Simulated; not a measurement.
`CC(=N)C[SiH3]`, relaxed with RKS PBE-D4/def2-SVP from a rough embedded geometry. The force threshold is 0.03 eV/Å; the program also tests the step.

Charge 0, multiplicity 1.

Start:

```xyz
14

C     1.053    0.371   -1.291
C     0.784    0.470    0.124
N     1.137    1.519    0.804
C     0.001   -0.666    0.834
Si   -1.773   -0.645    0.627
H     1.743    1.192   -1.672
H     0.112    0.489   -1.900
H     1.486   -0.561   -1.574
H     1.556    2.177    0.227
H     0.318   -0.689    1.857
H     0.473   -1.630    0.377
H    -2.419    0.533    1.228
H    -2.115   -0.681   -0.872
H    -2.356   -1.880    1.232
```

```csv
step,energy (eV),largest force (eV/Å),largest move (Å)
1,-12608.2584,4.331,0.000
2,-12608.7141,1.679,0.116
3,-12608.7587,0.970,0.158
4,-12608.7894,0.554,0.200
5,-12608.8216,0.152,0.146
6,-12608.8244,0.040,0.048
7,-12608.8264,0.032,0.082
8 (rejected),-12608.8198,0.352,0.196
9 (rejected),-12608.8259,0.180,0.078
10,-12608.8274,0.026,0.038
11,-12608.8281,0.081,0.097
12,-12608.8287,0.034,0.009
13,-12608.8291,0.009,0.022
14,-12608.8293,0.018,0.047
15,-12608.8294,0.031,0.031
16,-12608.8295,0.020,0.007
```

End:

```xyz
14

C     1.089    0.350   -1.346
C     0.785    0.474    0.133
N     1.046    1.496    0.868
C     0.095   -0.713    0.766
Si   -1.804   -0.604    0.615
H     1.500    1.292   -1.758
H     0.178    0.077   -1.921
H     1.826   -0.463   -1.523
H     1.491    2.232    0.291
H     0.329   -0.732    1.850
H     0.423   -1.672    0.312
H    -2.312    0.611    1.339
H    -2.211   -0.512   -0.833
H    -2.435   -1.837    1.205
```

It took 25 s on 4 threads of an Arm Neoverse V1 on a shared host, with 0.16 GiB of host memory at the peak.
